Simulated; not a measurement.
Final energies of [Ti(OH)3]+ ([OH][Ti+]([OH])[OH]) in kcal/mol relative to the state "singlet", each level at its own relaxed geometry (unnamed code in def2-TZVP; open shells unrestricted; singlets unrestricted at r2SCAN, unrestricted at B3LYP (VWN5), unrestricted at PBE0). A star marks a level that ends at another structure (bonds, symmetry or shape) than PBE0. A few starts can't show that the lowest structure is among them.

The multiplicity alone is fixed; the levels may sit in different spatial states of the open shells.

The structure taken as zero, at PBE0/def2-TZVP:

```xyz
7

Ti     0.1536     0.3674     0.2272
O      1.5273    -0.0676    -0.7255
H      2.2531    -0.6527    -0.9724
O     -0.2400    -0.7147     1.5149
H     -0.8579    -1.2236     2.0528
O     -1.1890     1.0171    -0.6441
H     -1.6471     1.2741    -1.4530
```
Charge +1, spin multiplicity 1.

| state | ends at PBE0 as | r2SCAN | B3LYP (VWN5) | PBE0 |
|---|---|---|---|---|
| singlet | bonds of the start, pyramidal, angles summing to 347° (C3) | 0.0 | 0.0 | 0.0 |
| triplet | bonds of the start, pyramidal, angles summing to 349° (Cs) | 75.3* | 68.0* | 70.2 |

* triplet, r2SCAN: same bonds, trigonal planar (C3v); against PBE0: O–Ti 1.82 against 1.76/2.12 Å; sorted bond angles differing by up to 44°, perhaps another electronic state.
* triplet, B3LYP (VWN5): same bonds, pyramidal, angles summing to 347° (Cs); against PBE0: O–Ti 1.75/1.90 against 1.76/2.12 Å; sorted bond angles differing by up to 28°, perhaps another electronic state.
